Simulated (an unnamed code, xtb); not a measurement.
# Relaxing a trial structure of CH6FInOSi

The starting geometry of this gas-phase singlet has its atoms placed at random.

```xyz
11

C    -1.0636   -0.4345    0.8971
F     0.2132   -0.3485   -2.0629
In    0.5513   -0.4499   -0.3617
O    -0.3456    1.7247   -1.0013
Si    0.2903    1.3293    1.8619
H    -1.3766    0.0843   -0.2310
H     1.9606   -0.7793    0.8384
H    -0.9151    1.0311    1.5288
H    -1.3180    1.9467   -0.6055
H     0.1780    1.1505   -0.3618
H    -0.3831    1.2963   -2.1402
```

Problem. Guess where an optimisation with r2SCAN-D4/def2-SVP ends from this start.

Solution. It loosens into CH4FInSi + H2O, which stay close as a complex. Distances that change by over a tenth: C1–H6 (1.28 → 1.10 Å), F2–In3 (1.74 → 2.28 Å), In3–O4 (2.44 → 3.47 Å), O4–H11 (1.22 → 1.34 Å), Si5–H8 (1.29 → 1.53 Å). Contacts that open: In3–H6 (2.00 → 2.97 Å), In3–H10 (1.64 → 2.93 Å). Contacts that close: C1–Si5 (2.42 → 1.77 Å), F2–H11 (1.75 → 1.05 Å).

The energy falls by 12.13 eV over 24 steps:

| step | E − E(last) (eV) |
| --- | --- |
| 1 | 12.135 |
| 4 | 3.623 |
| 6 | 2.047 |
| 9 | 0.918 |
| 11 | 0.338 |
| 14 | 0.131 |
| 16 | 0.062 |
| 19 | 0.007 |
| 21 | 0.001 |
| 24 | 0.000 |

Final geometry (Å):

```xyz
11

C    -0.9920    0.0073    0.7213
F     1.2526    0.6038   -1.7228
In    0.8909   -0.7424    0.0806
O    -0.7272    1.8920   -1.4900
Si   -0.0405    0.9412    1.8920
H    -2.0194   -0.3507    0.5538
H     2.2329   -1.7363   -0.1978
H    -0.8708    1.6688    2.9479
H    -1.4227    1.5892   -2.0927
H    -0.9324    1.4403   -0.6086
H     0.4202    1.2377   -1.7220
```

From the same start GFN2-xTB ends elsewhere, differing in C1–H10 (1.09 against 1.96 Å here), F2–H11 (2.27 against 1.05 Å here), In3–O4 (2.47 against 3.47 Å here), O4–H10 (4.60 against 1.01 Å here), O4–H11 (0.97 against 1.34 Å here).

From so rough a start the end depends on the optimiser's path, so another program may land elsewhere. The end wasn't checked by frequencies. Atoms past krypton carry core potentials, without spin–orbit terms. Run with the unnamed code, 43 s on 2 threads of Intel(R) Xeon(R) 6975P-C (Granite Rapids), on a shared host.
